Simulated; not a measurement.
PBE exchange is replaced step by step with exact exchange (0 % is PBE, 25 % PBE0; no dispersion term), basis def2-SVP. System: Mn(nacnacMe)2 (C₁₄H₂₆MnN₄). Total charge 0; sextet. Geometry: PBE-D4/def2-SVP, each spin state at its own.

Geometry of the sextet:

```xyz
45

Mn    0.002    0.008    0.014
N    -1.989    0.476    0.276
C    -2.771   -0.409    1.124
C    -2.575    1.537   -0.292
C    -4.049    1.791   -0.038
C    -1.908    2.467   -1.133
C    -0.553    2.518   -1.557
C    -0.173    3.668   -2.470
N     0.382    1.627   -1.205
C     1.741    1.779   -1.700
H    -3.201    0.107    2.015
H    -2.121   -1.225    1.501
H    -3.623   -0.888    0.587
H    -4.668    0.932   -0.371
H    -4.253    1.919    1.047
H    -4.403    2.696   -0.564
H    -2.541    3.278   -1.517
H    -1.037    4.323   -2.681
H     0.224    3.296   -3.439
H     0.632    4.288   -2.022
H     2.217    2.737   -1.383
H     1.808    1.740   -2.813
H     2.369    0.955   -1.305
N     0.466   -1.850   -0.754
C    -0.129   -2.204   -2.032
C     1.277   -2.718   -0.137
C     1.560   -4.057   -0.790
C     1.912   -2.475    1.110
C     1.855   -1.343    1.967
C     2.664   -1.423    3.247
N     1.143   -0.238    1.714
C     1.155    0.859    2.668
H     0.629   -2.406   -2.825
H    -0.760   -1.365   -2.388
H    -0.782   -3.107   -1.974
H     0.622   -4.630   -0.953
H     2.022   -3.926   -1.792
H     2.239   -4.675   -0.176
H     2.546   -3.295    1.472
H     3.210   -2.381    3.324
H     2.012   -1.324    4.141
H     3.403   -0.596    3.309
H     2.171    1.293    2.821
H     0.775    0.566    3.675
H     0.503    1.675    2.297
```

Single mean-field runs in def2-SVP are fitted with def2-universal-jkfit. At PBE with 5 % exact exchange/def2-SVP, PBE with 10 % exact exchange/def2-SVP, PBE with 15 % exact exchange/def2-SVP the charge 0 quartet is spin-contaminated (final ⟨S²⟩ up to 3.91, 3.75 for a pure state).

HOMO and LUMO are taken over both spins.

| exact exchange (%) | HOMO (eV) | LUMO (eV) | gap (eV) | ⟨S²⟩ | quartet − sextet (kJ/mol) |
| --- | --- | --- | --- | --- | --- |
| 5 | -3.31 | -1.59 | 1.72 | 8.758 | 29.6 |
| 10 | -3.64 | -1.35 | 2.29 | 8.758 | 49.5 |
| 15 | -3.95 | -1.13 | 2.82 | 8.758 | 68.7 |
| 35 | -5.02 | -0.33 | 4.70 | 8.758 | 138.1 |

Fit a straight line to the column «quartet − sextet (kJ/mol)» against the share of exact exchange and predict its value at 50 %.

With x = exact exchange (%) and y = quartet − sextet (kJ/mol): mean x = 16.25, mean y = 71.47; Σ(x − x̄)(y − ȳ) = 1861, Σ(x − x̄)² = 518.8; slope b = 3.587, intercept a = ȳ − b·x̄ = 13.18. The residuals of the fitted rows reach 1.7. At x = 50 the line gives 13.18 + (3.587 × 50) = 192.5; the run gave 177.5, 15.0 less than the line.

Timing: 10 timed runs behind this (inputs of 45 atoms) took 5.5 to 8.5 s of wall time each (median 7 s), on one NVIDIA H100 GPU, with 2 threads of AMD EPYC 7R13. Launch command: `dft run in.yaml --threads 2 --pin off --events-out ev --progress --plain --max-ram 22528MiB --backend cuda --devices 0, --max-vram 18GiB`. The hosts and some GPUs were shared, so the times are rough. The program was a development build.
